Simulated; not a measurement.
Species: Ge I. Configuration: [Ar] 3d10 4s2 4p2.

Method: scalar-relativistic Kohn-Sham, PBE, spin-polarised, spherical densities, point nucleus; open shells are filled with parallel spins first; computed with a radial shooting solver on a logarithmic mesh with Libxc functionals.

Energy parts (hartree):
| part | energy |
|---|---|
| total | -2098.86063 |
| kinetic | 2136.88080 |
| electron-nucleus | -5058.62515 |
| Hartree | 902.41745 |
| exchange-correlation | -79.53373 |

Orbitals (lengths in bohr, moments of r in powers of bohr; r(max) is where P^2 peaks):
| orbital | occ. | eigenvalue (hartree) | r(max) | <r^4> |
|---|---|---|---|---|
| 1s up | 1 | -402.8081 | 0.03073 | 0.00002275 |
| 1s down | 1 | -402.8060 | 0.03073 | 0.00002275 |
| 2s up | 1 | -50.40426 | 0.1760 | 0.004692 |
| 2s down | 1 | -50.40372 | 0.1760 | 0.004692 |
| 2p up | 3 | -44.04406 | 0.1412 | 0.003442 |
| 2p down | 3 | -44.04252 | 0.1412 | 0.003442 |
| 3s up | 1 | -6.18480 | 0.5424 | 0.3266 |
| 3s down | 1 | -6.18250 | 0.5424 | 0.3259 |
| 3p up | 3 | -4.24207 | 0.5431 | 0.4242 |
| 3p down | 3 | -4.23931 | 0.5431 | 0.4221 |
| 3d up | 5 | -1.07164 | 0.5038 | 1.246 |
| 3d down | 5 | -1.06607 | 0.5036 | 1.183 |
| 4s up | 1 | -0.44942 | 1.756 | 45.53 |
| 4s down | 1 | -0.39539 | 1.727 | 45.52 |
| 4p up | 2 | -0.16224 | 2.221 | 176.5 |
| 4p down | 0 | -0.10628 | 2.204 | 216.2 |

The highest occupied level is 4p up at -4.415 eV. Summed over all electrons, <r^2> = 40.86 bohr^2, which gives a Langevin (diamagnetic) susceptibility term of -32.4 x 10^-6 cm^3/mol. For comparison, the ionisation energy in NIST's Atomic Spectra Database is 7.899 eV (measured). In exact Kohn-Sham theory the highest level is minus the ionisation energy, but local and semilocal functionals leave it too shallow, through self-interaction and a potential that decays too fast; potentials with the right tail come closer.

Run on one thread of a shared host, so times are rough (Arm Neoverse V2): 0.18 s of CPU time, 0.18 s wall, 15 iterations on 2669 mesh points.
